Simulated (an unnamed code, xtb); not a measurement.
Two conformers of C2H8SiZn

Structure a: `C[SiH2][CH2][ZnH]`, a singlet. Structure b: `C[SiH2][CH2][ZnH]`, a singlet. Both are isolated molecules in the gas phase, relaxed with B3LYP/6-31G*.

a (Å):

```xyz
12

C     1.4565   -0.7181   -0.0880
C     1.8625    1.5739    2.0690
Si    2.3936   -0.1257    1.4267
Zn    2.0683   -2.4437   -0.6555
H     1.5799    0.0118   -0.9001
H     0.3823   -0.7551    0.1407
H     0.8031    1.5757    2.3514
H     2.0062    2.3471    1.3052
H     2.4461    1.8608    2.9517
H     2.5775   -3.8329   -1.0932
H     3.8560   -0.0867    1.1161
H     2.2342   -1.1266    2.5265
```

b (Å):

```xyz
12

C     1.6235    0.4163   -0.6616
C     2.7906   -0.5817    2.0570
Si    1.9389    0.8301    1.1597
Zn    1.7249   -2.1743    2.0572
H     2.5613    0.2015   -1.1881
H     0.9726   -0.4603   -0.7711
H     1.1388    1.2530   -1.1775
H     2.7256    2.1008    1.2252
H     0.6230    1.1073    1.8131
H     2.9939   -0.2766    3.0930
H     3.7674   -0.7701    1.5907
H     0.8393   -3.4380    2.0453
```

Energies in hartree; the thermal terms are from B3LYP/6-31G* harmonic frequencies (ideal gas, rigid rotor, one conformer each, 600 K, 1 atm) and include the zero-point energy:

```
                               a            b
E, CCSD(T)/def2-SVP  −2147.549074  −2147.548935
    E, MP2/def2-SVP  −2147.499924  −2147.499806
  E, MP2/def2-TZVPP  −2148.497122  −2148.496765
  zero-point energy      0.086638      0.086599
       H(600 K) − E      0.112206      0.112154
       G(600 K) − E      0.007261      0.006973
```

Q: Correct the CCSD(T) difference for the basis set by the MP2 change, then work out ΔE, ΔE₀, ΔH and ΔG for a → b in kcal/mol (1 Eh = 627.51 kcal/mol) and the equilibrium ratio [b]/[a].

A: 1. Differences b − a: CCSD(T) +0.000139, MP2 in the small set +0.000118, MP2 in the large set +0.000357 Eh.
2. ΔE = +0.000139 + (+0.000357 − (+0.000118)) = +0.000378 Eh = +0.24 kcal/mol.
3. ΔE₀ = ΔE + ΔZPE = +0.000378 + (−0.000039) Eh = +0.21 kcal/mol.
4. ΔH = ΔE + (−0.000052) Eh = +0.20 kcal/mol.
5. ΔG = ΔE + (−0.000288) Eh = +0.06 kcal/mol, so ΔS = (ΔH − ΔG)/T = +1.0 J/(mol K).
6. kT = 1.9001 mEh, so K = [b]/[a] = exp(−ΔG/kT) = exp(−0.05) ≈ 0.95.

The two are too close for this level to say which is favoured. An error of 1 kcal/mol in ΔG would change K by a factor of 2.3. Mirror images and further conformers aren't counted.

Other levels gave ΔE = +0.3 (B3LYP/6-31G*); +0.4 (HF/def2-SVP); +0.1 (MP2/def2-SVP); +0.1 (CCSD(T)/def2-SVP) kcal/mol. The correlated steps freeze 12 core orbitals; the last core shell of Zn is correlated, in a basis made for valence electrons. Programs: unnamed code.

Hardware: 14 runs behind this (inputs of 12 atoms), on 2 threads of Arm Neoverse V1. The unnamed code was a development build.
